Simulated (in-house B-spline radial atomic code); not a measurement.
Solving the quasi-particle equation for 6d of Cn

Configuration [Rn] 5f14 6d10 7s2, start PBE0; correlation leaves out the 14 deepest shells, empty levels kept to 250 hartree. Computed with a B-spline radial code for spherical atoms: all electrons, scalar-relativistic (spin-free one-electron X2C), finite nucleus, each spin shell either full or empty, empty states to l = 9 with an (l + 1/2)⁻⁴ tail; G0W0 by contour deformation at full frequency.

At the mean-field level ε = -9.583 eV the matrix elements are Σx = -30.206 eV, v_xc = -26.438 eV and Σc(ε) = -0.321 eV, and the slope of the correlation self-energy is dΣc/dω = -0.1067. The quasi-particle energy solves E = ε + Σx − v_xc + Σc(E).

Q: What does the linearised equation give?

A: Z = 1/(1 − dΣc/dω) = 1/1.1067 = 0.9036. The first-order shift is Σx − v_xc + Σc(ε) = -30.206 − (-26.438) + (-0.321) = -4.089 eV, so E ≈ ε + Z × shift = -9.583 + 0.9036 × (-4.089) = -13.278 eV.

Q: How does that compare with the full solution and with static screening?

A: Solving the equation at full frequency dependence gives E = -13.223 eV, where Σc = 0.128 eV and the weight is 0.875; the linearised value is off by 55 meV. Leaving Z out would give -13.672 eV. Static COHSEX puts -3.152 eV in place of Σc and gives -16.503 eV, 3.28 eV deeper.

The run behind this took 3.1 s (wall time) on one thread of Arm Neoverse N1. The host was shared with other jobs.
